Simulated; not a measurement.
The cluster Mo2C2: single points at one geometry.

```yaml
crystal:
  periodic: [false, false, false]
  atoms:
    - {symbol: Mo, position_ang: [-1.471535, -0.504584, 0.466331]}
    - {symbol: Mo, position_ang: [0.129928, 0.916839, 0.728087]}
    - {symbol: C, position_ang: [1.236025, 0.170563, -0.612063]}
    - {symbol: C, position_ang: [0.105583, -0.582818, -0.582355]}
basis:
  gaussian: {orbitals: def2-TZVP, initial_orbitals: start.molden}
hamiltonian: {xc: hse06, dispersion: d4}
scf: {omitted_lower_state_checks: [starts]}
output: {orbitals: {seedname: orbitals}}
```

The file start.molden holds the orbitals of an earlier run on this structure, at another level or in another basis.

```sh
$ dft run in.yaml --threads 4 --pin off --events-out ev --progress --plain --max-ram 3916MiB
```

It prints (some lines left out):

```
Functional definition: HSE06
  name "HSE06"
  cite "Heyd, Scuseria & Ernzerhof, J. Chem. Phys. 118, 8207 (2003) doi:10.1063/1.1564060"
  cite "Krukau, Vydrov, Izmaylov & Scuseria, J. Chem. Phys. 125, 224106 (2006) doi:10.1063/1.2404663"
  cite "Heyd & Scuseria, J. Chem. Phys. 120, 7274 (2004) doi:10.1063/1.1668634"
  cite "Ernzerhof & Perdew, J. Chem. Phys. 109, 3313 (1998) doi:10.1063/1.476928"
  cite "Perdew, Burke & Ernzerhof, Phys. Rev. Lett. 77, 3865 (1996) doi:10.1103/PhysRevLett.77.3865"
  parent pbe
  parameter a = 0.25
  parameter omega = 0.11/bohr
  # The whole range is PBE's own exchange, as in plane waves. The composition of these papers is wPBEh.
  exchange = pbe_x - a*pbe_x_sr(omega) + a*exact_x_sr(omega)
  correlation = pbe_c
these checks for a lower state are left out or cut short: starts
1116 factors; their error is unknown
82 factors; integrals over basis functions are off by at most 6.8e-6 eV
mean field evaluation 1: about -5777.4003 eV, gradient 5.4e-1 eV
mean field evaluation 2: about -5777.4010 eV, gradient 1.2e-3 eV
mean field evaluation 4: about -5777.5374 eV, gradient 2.9e-4 eV
mean field -5777.53738449 eV, -212.3205827244 hartree, gradient 1.1e-5 eV, S^2 0.000000; 0 other end points of the search recorded, 0 dependent functions left out
reference -5777.53742397 eV, -212.3205841753 hartree; 20, 20 occupied and 122, 122 virtual orbitals, 1116 factors
Total energy: -5777.68192682 eV, -212.3258945572 hartree
Checks for a lower state left out: starts
```

Hardware: 4 threads of Arm Neoverse V1 on a shared host. Wall time 5.5 s.

First input, but with `hamiltonian: {xc: pbe, dispersion: d4}` (abridged; 2.5 s):

```
Functional definition: PBE
mean field -5781.04213228 eV, -212.4493798304 hartree, gradient 1.6e-5 eV, S^2 0.000000
Total energy: -5781.22237192 eV, -212.4560035146 hartree
Checks for a lower state left out: starts
```

First input, but with `gaussian: {orbitals: def2-TZVPD, initial_orbitals: start.molden}`, `hamiltonian: {xc: r2scan, dispersion: d4}` (abridged; 6 s):

```
Functional definition: r2SCAN
mean field -5781.97370684 eV, -212.4836145639 hartree, gradient 1.9e-5 eV, S^2 0.000000
Total energy: -5782.00688032 eV, -212.4848336667 hartree
Checks for a lower state left out: starts
```

First input, but with `hamiltonian: {xc: hf}` (abridged; 6 s):

```
Functional definition: HF
mean field -5728.07471417 eV, -210.5028631173 hartree, gradient 2.7e-5 eV, S^2 0.000000
Total energy: -5728.07471417 eV, -210.5028631173 hartree
Checks for a lower state left out: starts
```

As the first input, with `gaussian: {orbitals: def2-TZVPP, initial_orbitals: start.molden}`, `correlation: {method: ccsd_t}` and without the key `hamiltonian` (abridged; 2.4 min):

```
Functional definition: HF
mean field evaluation 16: about -5716.0833 eV, gradient 3.6e1 eV
mean field evaluation 32: about -5711.1912 eV, gradient 3.6e1 eV
mean field evaluation 64: about -5722.6528 eV, gradient 1.0e1 eV
mean field evaluation 96: about -5720.1582 eV, gradient 2.1e1 eV
mean field evaluation 128: about -5720.5439 eV, gradient 2.3e1 eV
mean field evaluation 160: about -5723.9355 eV, gradient 3.7e0 eV
mean field evaluation 192: about -5727.3444 eV, gradient 1.2e-2 eV
mean field evaluation 224: about -5719.0078 eV, gradient 2.9e1 eV
mean field evaluation 256: about -5725.5398 eV, gradient 2.9e0 eV
mean field -5728.28727354 eV, -210.5106745301 hartree, gradient 2.5e-6 eV, S^2 0.000000; 1 other end points of the search recorded, 0 dependent functions left out; unrestricted orbitals would lower it
determinant -5728.28727354 eV, -210.5106745301 hartree, with singles and doubles -5764.75720233 eV, -211.8509196929 hartree
determinant -5727.34437209 eV, -210.4760235409 hartree, with singles and doubles -5763.24378949 eV, -211.7953027967 hartree
2 core orbitals not correlated: weight in the atoms' cores, before any rotation towards them, 1.000 or more for the frozen orbitals, at most 0.000 for the correlated occupied ones
[...]
cycle  10  -36.51411708 eV  change   -1.5e-3 eV  update   5.2e-3
cycle  11  -36.51144665 eV  change    2.7e-3 eV  update   3.3e-3
cycle  12  -36.51853475 eV  change   -7.1e-3 eV  update   2.4e-3
cycle  13  -36.51987404 eV  change   -1.3e-3 eV  update   1.4e-3
cycle  14  -36.52125871 eV  change   -1.4e-3 eV  update   6.1e-4
cycle  15  -36.52107060 eV  change    1.9e-4 eV  update   3.7e-4
cycle  16  -36.52090813 eV  change    1.6e-4 eV  update   2.3e-4
cycle  17  -36.52097776 eV  change   -7.0e-5 eV  update   1.6e-4
cycle  18  -36.52083732 eV  change    1.4e-4 eV  update   9.7e-5
cycle  19  -36.52089680 eV  change   -5.9e-5 eV  update   6.2e-5
cycle  20  -36.52081470 eV  change    8.2e-5 eV  update   4.0e-5
cycle  21  -36.52083227 eV  change   -1.8e-5 eV  update   2.5e-5
perturbative correction -3.13296613 eV, -0.1151343817 hartree
Total energy: -5767.94107195 eV, -211.9679247431 hartree
Checks for a lower state left out: starts
```

The first input with `hamiltonian: {xc: r2scan, dispersion: d4}` (abridged; 5.5 s):

```
Functional definition: r2SCAN
mean field -5781.96115873 eV, -212.4831534294 hartree, gradient 1.7e-5 eV, S^2 0.000000
Total energy: -5781.99433210 eV, -212.4843725280 hartree
Checks for a lower state left out: starts
```

As the first input, with `hamiltonian: {xc: {name: LC-wPBE, parameters: {omega: 0.2/bohr}}}` (abridged; 4.9 s):

```
Functional definition: LC-wPBE
mean field -5780.54575961 eV, -212.4311384710 hartree, gradient 1.3e-5 eV, S^2 0.000000
Total energy: -5780.54575963 eV, -212.4311384717 hartree
Checks for a lower state left out: starts
```

Geometry: PBE0-D4/def2-TZVP.

In the def2 sets Mo takes a core potential; there is no spin–orbit coupling. HSE06 is defined as in plane-wave codes, on full-range PBE exchange. Correlated methods freeze 2 core orbitals; core or outer-core shells of Mo are correlated, in sets that lack core-valence functions. The restricted singlet is unstable towards broken spin symmetry at other levels; at HSE06-D4/def2-TZVP, r2SCAN-D4/def2-TZVPD, LC-ωPBE (ω = 0.20 bohr⁻¹)/def2-TZVP this wasn't settled. At PBE-D4/def2-TZVP, HF/def2-TZVP, CCSD(T)/def2-TZVPP, r2SCAN-D4/def2-TZVP the restricted singlet (for correlated methods, its reference) is unstable: a solution with broken spin symmetry lies lower. At CCSD(T)/def2-TZVPP T1 of the charge 0 singlet is large (up to 0.086), so the single-reference result is doubtful. At PBE0-D4/def2-TZVP a triplet of charge 0 lies 0.41 eV below the restricted singlet, each at its own geometry. The structure comes from a short search, and lower isomers may exist.
